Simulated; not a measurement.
Results of a calculation; reference values are marked as such.
All-electron atom: Zr V in [Ar] 3d10 4s2 4p5 5p1 (not the ground configuration).

Code: a radial shooting solver on a logarithmic mesh with Libxc functionals. Model: Dirac Kohn-Sham, PBEsol, spin-unpolarised, spherical densities, finite nucleus; open shells fill j = l - 1/2 first; Fermi nuclear charge, rms radius 4.2694 fm.

Energy parts (hartree):
total: -3592.32885
kinetic: 3712.33292
electron-nucleus: -8604.83412
Hartree: 1410.54952
exchange-correlation: -110.37717

Orbitals (lengths in bohr, moments of r in powers of bohr; <r^-3> diverges for s and p1/2; r(90%) holds 90 % of the orbital's charge):
| orbital | occ. | eigenvalue (hartree) | <r^4> | <r^2> | r(90%) | <r^-3> |
|---|---|---|---|---|---|---|
| 1s1/2 | 2 | -656.2678 | 8.886e-06 | 0.001854 | 0.0664 | - |
| 2s1/2 | 2 | -92.59639 | 0.001675 | 0.03114 | 0.251 | - |
| 2p1/2 | 2 | -84.94584 | 0.001122 | 0.02361 | 0.227 | - |
| 2p3/2 | 4 | -81.79369 | 0.001243 | 0.02500 | 0.233 | 2033 |
| 3s1/2 | 2 | -16.76092 | 0.09047 | 0.2409 | 0.679 | - |
| 3p1/2 | 2 | -13.91316 | 0.09580 | 0.2412 | 0.689 | - |
| 3p3/2 | 4 | -13.41000 | 0.1045 | 0.2522 | 0.705 | 328.4 |
| 3d3/2 | 4 | -8.38572 | 0.1178 | 0.2443 | 0.723 | 46.63 |
| 3d5/2 | 6 | -8.29357 | 0.1212 | 0.2480 | 0.728 | 44.66 |
| 4s1/2 | 2 | -3.77036 | 3.561 | 1.552 | 1.70 | - |
| 4p1/2 | 2 | -2.96670 | 5.130 | 1.836 | 1.86 | - |
| 4p3/2 | 3 | -2.89178 | 5.523 | 1.906 | 1.90 | 49.20 |
| 4d3/2 | 0 | -1.68414 | 15.16 | 3.048 | 2.45 | 4.757 |
| 4d5/2 | 0 | -1.67490 | 15.47 | 3.080 | 2.47 | 4.566 |
| 5s1/2 | 0 | -1.33935 | 84.11 | 7.763 | 3.73 | - |
| 5p1/2 | 1 | -1.11232 | 129.9 | 9.636 | 4.16 | - |
| 5p3/2 | 0 | -1.09614 | 136.8 | 9.898 | 4.21 | 10.69 |

The highest occupied level is 5p1/2 at -30.268 eV. The configuration is held as typed, so some empty levels lie below it. The electron density at the nucleus is 7.463e+04 e/bohr^3.

The calculation behind this took 0.09 s of wall time on one thread (processor not recorded).
